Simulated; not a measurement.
The numbers below are computed, except where a source is named.
Species: the cobalt ion Co2.5+. Configuration: [Ar] 3d(up 4, down 2.5) (fractional occupations, a model configuration).

Code: a radial shooting solver on a logarithmic mesh with Libxc functionals. Model: scalar-relativistic Kohn-Sham, r2SCAN, spin-polarised, spherical densities, finite nucleus; meta-GGA in the generalised Kohn-Sham scheme; Fermi nuclear charge, rms radius 3.7875 fm.

Energy parts (eV):
| part | energy |
|---|---|
| total | -37874.358 |
| kinetic | 38365.865 |
| electron-nucleus | -90043.116 |
| Hartree | 15404.610 |
| exchange-correlation | -1601.718 |

Orbitals (lengths in bohr, moments of r in powers of bohr; r(max) is where P^2 peaks):
| orbital | occ. | eigenvalue (eV) | <r> | <r^4> | r(max) |
|---|---|---|---|---|---|
| 1s up | 1 | -7647.261 | 0.05620 | 0.00004653 | 0.03679 |
| 1s down | 1 | -7647.269 | 0.05620 | 0.00004653 | 0.03679 |
| 2s up | 1 | -937.6272 | 0.2551 | 0.01031 | 0.2129 |
| 2s down | 1 | -936.5710 | 0.2549 | 0.01027 | 0.2128 |
| 2p up | 3 | -805.4809 | 0.2249 | 0.007855 | 0.1721 |
| 2p down | 3 | -804.6788 | 0.2247 | 0.007818 | 0.1720 |
| 3s up | 1 | -135.2477 | 0.7706 | 0.7556 | 0.6675 |
| 3s down | 1 | -133.0090 | 0.7722 | 0.7631 | 0.6681 |
| 3p up | 3 | -96.9526 | 0.8102 | 1.032 | 0.6778 |
| 3p down | 3 | -94.7327 | 0.8129 | 1.049 | 0.6787 |
| 3d up | 4 | -36.6993 | 0.9655 | 3.302 | 0.6638 |
| 3d down | 2.5 | -34.5899 | 0.9832 | 3.665 | 0.6677 |

The highest occupied level is 3d down at -34.590 eV. Spin moment in Bohr magnetons: 1.5.

Cost: the run behind this needed 0.18 s of wall time on one thread (processor not recorded).
